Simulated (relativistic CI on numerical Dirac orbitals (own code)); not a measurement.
Og93+: sensitivity of the levels to the model

Base calculation: Dirac-Coulomb-Breit CI, separate exchange-only KLI orbitals for each configuration, a model potential for QED, unscaled Slater integrals.

Configurations in the expansion (outside the closed core [Ne]): 3s2.3p6.3d7, 3s2.3p5.3d8, 3s2.3p4.3d9, 3s.3p6.3d8, 3s2.3p6.3d6.4s, 3p6.3d9, 3s.3p5.3d9, 3s2.3p6.3d6.4p, 3s2.3p6.3d6.4d, 3s2.3p4.3d8.4s, 3s2.3p5.3d7.4s, 3s2.3p6.3d5.4s2, 3s2.3p6.3d6.4f, 3s2.3p4.3d8.4p, 3s2.3p5.3d7.4p, 3s2.3p6.3d6.5s. Levels of other configurations are missing.

Variants: (1) valence Slater integrals scaled by 0.9; (2) configuration mixing switched off; (3) only the first 3 configurations. Shifts of the energy above 3s2.3p6.3d7 4F_9/2, in eV, for the lowest level and the first level of each name with at least 55 % of one term (blank where a level changes its place among those of its configuration and J or its character, or is not in the variant):

| Level | Base | Δ(1) | Δ(2) | Δ(3) |
| --- | --- | --- | --- | --- |
| 3s2.3p6.3d7 4F_9/2 | 0.00 | 0.00 | 0.00 | 0.00 |
| 3s2.3p6.3d7 4F_7/2 | 615.50 | +0.68 | -0.40 | -0.31 |
| 3s2.3p6.3d7 2H_11/2 | 636.35 | -2.27 | -0.66 | -0.33 |
| 3s2.3p6.3d7 2F_7/2 | 655.14 | -3.44 | +0.13 | -0.11 |
| 3s2.3p6.3d7 2F_5/2 | 662.04 | -3.89 | +0.30 | -0.11 |
| 3s2.3p6.3d7 2D_3/2 | 699.53 | -7.11 | +1.61 | -0.01 |
| 3s2.3p6.3d7 4F_5/2 | 1242.43 | +0.25 | -0.43 | -0.51 |
| 3s2.3p5.3d8 4G°_11/2 | 1263.55 | +4.96 | -0.63 | -0.29 |
| 3s2.3p5.3d8 4F°_9/2 | 1297.17 | +1.73 | +0.04 | +0.38 |
| 3s2.3p5.3d8 2P°_1/2 | 1323.03 | -0.29 | +0.23 | +0.57 |
| 3s2.3p5.3d8 2P°_3/2 | 1352.31 | -2.85 | +0.45 | +0.79 |
| 3s2.3p5.3d8 4G°_9/2 | 1890.92 | +3.11 | -0.58 | -0.24 |
| 3s2.3p5.3d8 2H°_11/2 | 1922.94 | -0.66 | -0.58 | -0.24 |
| 3s2.3p5.3d8 2G°_9/2 | 1962.41 | -4.21 | 0.00 | +0.34 |

At this charge energies of transitions that change n are usually good to better than 1 %, and those within a shell (Δn = 0) to a few per cent.

Ionisation energy from the two ground configurations alone: base 14681.3 eV.

LS names give the leading component of a level, which can be under half, so a name can repeat, a term be missing and a line seem to break the LS rules.

Cost: 4 timed runs behind this took 0.16 to 2 s of wall time each, on one thread (processor not recorded).
